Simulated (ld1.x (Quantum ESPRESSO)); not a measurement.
Building the ultrasoft potential for Te (Z = 52) (Wu–Cohen, scalar-relativistic).

Input for ld1.x (Quantum ESPRESSO) 7.5:

```
&input
   title='Te', zed=52., rel=1, dft='WC', iswitch=3,
   config='[Kr] 4d10 4f-2 5s2 5p4',
   nld=4, rlderiv=2.05, eminld=-10.0, emaxld=5.0, deld=0.04
 /
 &inputp
   pseudotype=3, tm=.true., lloc=-1, rcloc=1.10,
   nlcc=.true.,
   which_augfun='PSQ', rmatch_augfun=0.75,
   file_pseudopw='Te.UPF', file_wfcaegen='ae.wfc', file_wfcncgen='nc.wfc', file_beta='beta', file_chi='chi', file_wfcusgen='us.wfc'
 /
8
5S  1  0   2.00   0.00  1.40  1.90  0.0
5S  1  0   0.00  -0.45  1.40  1.90  0.0
4P  2  1   6.00   0.00  1.05  1.40  0.0
5P  3  1   4.00   0.00  1.05  1.40  0.0
4D  3  2  10.00   0.00  1.10  1.25  0.0
4D  3  2   0.00  -2.40  1.10  1.25  0.0
4F  4  3  -2.00   0.30  1.25  1.55  0.0
4F  4  3  -2.00   2.65  1.25  1.55  0.0
 &test
   configts(1)='4p6 4d10 5s2 5p4'
 /
```

Command:

```bash
ld1.x < Te.in > Te.out
```

Resulting log (shortened: banner, matrices, multipoles, cross overlaps and the repeated all-electron block are left out):

```
[... start of the log left out ...]
     s(5S/5S) =  1.000000  <r> =   2.0823  <r2> =    4.9266  r(max) =   1.7972
     s(5P/5P) =  1.000000  <r> =   2.6592  <r2> =    8.1996  r(max) =   2.1679

     ------------------------ End of All-electron run ------------------------

     --------------------- Generating US pseudopotential ---------------------

      Generating local potential from pseudized AE potential:
      Matching radius rcloc =   1.1000

      Local pseudo, rcloc= 1.104 Estimated cut-off energy=    20.45 Ry

      Computing core charge for nlcc:

       r > 0.51 : true rho core
       r < 0.51 : rho core = a sin(br)/r    a=  60.84  b=   5.18

      Integrated core pseudo-charge :   9.30
      Wfc-us  5S rcutus= 1.913  Estimated cut-off energy=    12.49 Ry
      Wfc-us  5S rcutus= 1.913  Estimated cut-off energy=    13.55 Ry
      Wfc-us  4P rcutus= 1.417  Estimated cut-off energy=    43.48 Ry
      Wfc-us  5P rcutus= 1.417  Estimated cut-off energy=    81.40 Ry
      Wfc-us  4D rcutus= 1.251  Estimated cut-off energy=    75.19 Ry
      Wfc-us  4D rcutus= 1.251  Estimated cut-off energy=    78.43 Ry
      Wfc-us  4F rcutus= 1.566  Estimated cut-off energy=    59.18 Ry
      Wfc-us  4F rcutus= 1.566  Estimated cut-off energy=    64.97 Ry

     Q pseudized with Bessel functions
     Expected ecutrho=     896.5143 due to l1=  3   l2=  3

 %%%%%%%%%%%%%%%%%%%%%%%%%%%%%%%%%%%%%%%%%%%%%%%%%%%%%%%%%%%%%%%%%%%%%%%%%%%%%%
     Error in routine chargeps (1):
     negative rho
 %%%%%%%%%%%%%%%%%%%%%%%%%%%%%%%%%%%%%%%%%%%%%%%%%%%%%%%%%%%%%%%%%%%%%%%%%%%%%%

     stopping ...
```

The run stopped because the spherical valence density built from the smooth waves and the augmentation charge turned negative at some radius.

The run took about 0.14 s on one core of a shared server CPU.
